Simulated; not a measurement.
The numbers below are computed, except where a source is named.
Question: The mean radii <r> (bohr) of the occupied orbitals of an atom or ion are listed with their occupations. Code: a radial shooting solver on a logarithmic mesh with Libxc functionals. Model: Dirac Kohn-Sham, PBE, spin-unpolarised, spherical densities, finite nucleus; Fermi nuclear charge, rms radius of each element as measured or else 0.836 A^(1/3) + 0.57 fm.

orbital  occ.      <r>
1s1/2       2  0.01052
2s1/2       2  0.04319
2p1/2       2  0.03386
2p3/2       4  0.04655
3s1/2       2   0.1139
3p1/2       2   0.1056
3p3/2       4   0.1282
3d3/2       4   0.1095
3d5/2       6   0.1158
4s1/2       2   0.2447
4p1/2       2   0.2404
4p3/2       4   0.2822
4d3/2       4   0.2741
4d5/2       6   0.2855
4f5/2       6   0.2655
4f7/2       8   0.2708
5s1/2       2   0.4883
5p1/2       2   0.4981
5p3/2       4   0.5824
5d3/2       4   0.6225
5d5/2       6   0.6490
6s1/2       2    1.027
6p1/2       2    1.109
5f5/2       6   0.7920
5f7/2       8   0.8123
6p3/2       4    1.347
6d3/2       4    1.765
7s1/2       1    2.396

Name the element and its charge. Open shells, if any, fill j = l - 1/2 first.

Answer: Z = 108, hassium, charge +3: Hs3+ in [Rn] 5f14 6d4 7s1. The 1s radius gives Z: for a bare nucleus <r> = (2 gamma + 1)/(2Z) with gamma = sqrt(1 - (Z/c)^2), 0.01033 bohr for Z = 108, and screening makes it slightly larger (0.01052 here). The occupations add up to 105, and the charge is Z minus that.

Run time: the calculation behind this took 0.28 s (wall time) on one thread (processor not recorded).
